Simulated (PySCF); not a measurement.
**Does the structure fit the spectrum?**

A compound C$_{5}$H$_{6}$Cl$_{2}$ gives the data below (simulated from a calculation) and was assigned the structure `ClC(Cl)[C@H]1C=CC1`.

13C{1H} NMR (computed): δ 153.7 (C), 137.1 (CH), 132.0 (CH2), 123.9 (CH2), 86.7 (CH).

1H NMR (400 MHz, computed): δ 6.64 (m, 1H), 6.42 (s, 1H), 6.25 (m, 1H), 6.05 (m, 1H), 5.47 (br s, 1H), 5.24 (br s, 1H).

How the numbers were obtained: GFN2-xTB geometry, shielding tensors at PBE0/pcSseg-1 (GIAO), in PySCF 2.14 (relativity neglected, rapidly exchanging positions averaged, no solvent model, single conformer).

Scale: 1H, 13C vs TMS (reference shieldings calculated alike).

Problem. Compare with the shifts computed for the proposed structure, pairing carbons in order of shift.

Solution. Structure with atom numbers: `[Cl:1][CH:2]([Cl:3])[C@H:4]1[CH:5]=[CH:6][CH2:7]1`. Hydrogens are named by the atom that carries them.

```tsv
atom	computed for proposal	given list	difference
C6	148.1	153.7	-5.6
C5	147.3	137.1	+10.2
C2	90.7	132.0	-41.3
C4	56.7	123.9	-67.2
C7	37.9	86.7	-48.8
```

The rms difference is 41.8 ppm and the largest -67.2 ppm at C4 (allylic sp3 CH). The carbon types in order of shift don't match either: CH, CH, CH, CH, CH2 for the proposal against C, CH, CH2, CH2, CH in the data. The proposal doesn't fit.

Problem. Which isomer fits?

Solution. `C=CC(=C)C(Cl)Cl`.

Carbon types of the structure: 1 × C, 2 × CH, 2 × CH2, which accounts for all hydrogens. δC 153.7: fully substituted alkene carbon; as expected for a trigonal carbon in a double bond. δC 137.1: alkene CH; an sp2 carbon of a C=C bond. δC 132.0, 123.9: terminal =CH2 carbon; as expected for a trigonal carbon in a double bond. δC 86.7: allylic sp3 CH bonded to 2 Cl; 2 electronegative neighbours deshield it.

The shifts were computed for this structure.

Carbons that carry Cl, above all several Cl atoms, come out too deshielded, partly because spin–orbit coupling is missing. Shifts are as computed. Against solution values, carbons near 30 ppm lie about +3 ppm off and those near 130 ppm about +5 ppm; carbons on Cl a further +6 ppm. Of 1211 compounds with measured shifts, 218 miss one by over three times the rms of a fit or turn the order of signals round; such compounds aren't used in these exercises. Multiplicities follow the n + 1 count of equivalent neighbours, as no J values were calculated; m marks all less simple cases, F and P coupling included.

Timing: of two timed runs behind this (PBE0/pcSseg-1 NMR shielding; inputs of 13 atoms), the shorter took 28 s of wall time and the longer 29 s, on one thread of Arm Neoverse N1 (where recorded). Some hosts were shared with other jobs, which can slow a run.
